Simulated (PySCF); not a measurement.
Input for PySCF:
```python
from pyscf import gto, scf, solvent

mol = gto.Mole()
mol.atom = '''
    B    -0.334000   -0.163500    0.492200
    H     0.063600   -1.186200    0.987900
    O    -0.075800    1.037500    1.200200
    H    -0.050300    0.905200    2.142600
    O    -1.574300   -0.213400   -0.172100
    H    -1.860200   -1.105800   -0.356700
    N     0.821800    0.108600   -0.895800
    H     1.461600   -0.647700   -1.100900
    H     1.315800    0.944300   -0.606400
    H     0.231600    0.321000   -1.691200
'''
mol.basis = '6-31g'
mol.charge = 0
mol.spin = 0
mol.verbose = 4
mol.build()

mf = scf.RHF(mol)
mf = mf.PCM()
mf.with_solvent.method = 'IEF-PCM'
mf.with_solvent.eps = 1.8819
mf.kernel()
```

Q: Estimate the HOMO energy that HF/6-31G, IEF-PCM(n-hexane) (PySCF) returns for this input.

A: -11.23 eV

Q: What Mulliken (on the basis functions themselves) charges in atom order does HF/6-31G, IEF-PCM(n-hexane) give?

A: B1 0.96, H2 -0.20, O3 -0.87, H4 0.41, O5 -0.85, H6 0.40, N7 -1.02, H8 0.38, H9 0.40, H10 0.39

Q: Predict the number of basis functions from HF/6-31G, IEF-PCM(n-hexane).

A: 48

Q: Estimate the nuclear repulsion energy that HF/6-31G, IEF-PCM(n-hexane) returns for this input.

A: 128.6446 Eh

Q: Estimate the total energy that HF/6-31G, IEF-PCM(n-hexane) returns for this input.

A: -232.3564 Eh
